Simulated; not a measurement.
Reaction (redistribution): `O=C[S][GaH2]` + `[SiH3]CS` → `S[CH2][GaH2]` + `O=CS[SiH3]`

Program: an electronic-structure code. Geometries: PBE0-D4/def2-TZVP. ΔE: electronic, gas phase. CCSD(T)/CBS is the MP2 limit (def2-TZVPP, def2-QZVPP) plus CCSD(T) − MP2 in def2-TZVPP, frozen cores. DFT in def2-TZVPP. For Ga outer-core shells are correlated without core-valence functions, which leaves a few kJ/mol of doubt a bond. Scalar relativity is left out up to krypton. Each species was taken in one conformer, which may not be the lowest. Close contacts that the SMILES don't draw, and that count in the energies: Ga···S 2.62 Å in `S[CH2][GaH2]`.

Problem. Is it downhill or uphill in electronic energy at CCSD(T)/CBS, and by how much? (Best estimate.)

Solution. The program gave: Uphill: ΔE = +27.6 kJ/mol.

Problem. What do these levels give: revPBE-D4, r2SCAN0-D4, ωB97X-V, PBE-QIDH, PBE, r2SCAN0, CCSD(T)/def2-SVP, HF/def2-TZVPP, SCS-MP2/def2-TZVPP, SCS-MP2/def2-QZVPP, MP2/CBS(def2), CCSD/CBS(def2)? (Estimate.)

Solution. The calculation gave: revPBE-D4 26.5, r2SCAN0-D4 28.2, ωB97X-V 31.2, PBE-QIDH 28.5, PBE 27.0, r2SCAN0 28.5, CCSD(T)/def2-SVP 31.9, HF/def2-TZVPP 49.0, SCS-MP2/def2-TZVPP 29.8, SCS-MP2/def2-QZVPP 30.3, MP2/CBS(def2) 24.7, CCSD/CBS(def2) 31.1 kJ/mol.

Problem. What do rigid-rotor, harmonic-oscillator terms from PBE0-D4/def2-TZVP frequencies (298.15 K, 1 bar) make of the CCSD(T)/CBS value? (Best estimate.)

Solution. Computed: ΔZPE = +0.1 kJ/mol, ΔH = +26.8 kJ/mol, ΔS = -9 J/(mol·K), ΔG = +29.5 kJ/mol.

Largest T1 diagnostic among the species: 0.017.

From BLYP to BHLYP (50 % exact exchange), in def2-TZVPP and without D4, ΔE moves by +4.3 kJ/mol. Leaving LDA and LC-ωPBE aside and taking each functional with its dispersion term where it has one, the values, not all of them listed here, spread over 12.3 kJ/mol, from r2SCAN-D4 to BHLYP-D4. LDA lies −8.4 kJ/mol from PBE without D4. At CCSD(T), def2-SVP lies +4.3 kJ/mol from the extrapolated value and def2-TZVPP +0.8 kJ/mol.

Wall times of runs on species here (7 to 9 atoms): revPBE-D4/def2-TZVPP single point (4 runs), 2.2 to 2.6 s each; PBE-D4/def2-TZVPP single point (4 runs), 2.7 to 3 s each; BHLYP-D4/def2-TZVPP single point (4 runs), 3.3 to 4.1 s each; r2SCAN-D4/def2-TZVPP single point (4 runs), 6 to 7 s each; PBE0-D4/def2-TZVP relaxation (4 runs), 23 to 44 s each; PBE0-D4/def2-TZVP vibrational analysis (4 runs), 93 s to 2.2 min each. They ran on 2 threads of Arm Neoverse V1 or Arm Neoverse V2. The hosts were shared, so the times are rough. The program was a development build.
